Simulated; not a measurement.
Zr19+, configuration [Ne] 3s2 3p5 3d4 (not the ground configuration).

Calculated with a radial shooting solver on a logarithmic mesh with Libxc functionals: scalar-relativistic Kohn-Sham, revPBE, spin-unpolarised, spherical densities, finite nucleus; Fermi nuclear charge, rms radius 4.2694 fm.

Energy parts (Ry):
part                        energy
total                  -6794.87853
kinetic                 6998.53053
electron-nucleus      -15302.16783
Hartree                 1692.04439
exchange-correlation    -183.28562

Orbitals (lengths in bohr, moments of r in powers of bohr; <r^-3> diverges for s and p1/2):
[
 {"orbital": "1s", "occ.": "2", "eigenvalue (Ry)": "-1360.901", "<r^-3>": "-", "<r>": "0.03706"},
 {"orbital": "2s", "occ.": "2", "eigenvalue (Ry)": "-231.2971", "<r^-3>": "-", "<r>": "0.1618"},
 {"orbital": "2p", "occ.": "6", "eigenvalue (Ry)": "-211.8953", "<r^-3>": "2172", "<r>": "0.1409"},
 {"orbital": "3s", "occ.": "2", "eigenvalue (Ry)": "-72.47993", "<r^-3>": "-", "<r>": "0.4244"},
 {"orbital": "3p", "occ.": "5", "eigenvalue (Ry)": "-66.11625", "<r^-3>": "431.4", "<r>": "0.4183"},
 {"orbital": "3d", "occ.": "4", "eigenvalue (Ry)": "-56.45797", "<r^-3>": "61.11", "<r>": "0.3835"}
]

The highest occupied level is 3d at -768.15 eV. The density falls to 0.001 e/bohr^3 at r = 1.22 bohr.

Time and hardware: the calculation behind this took 0.07 s of wall time on one thread (processor not recorded).
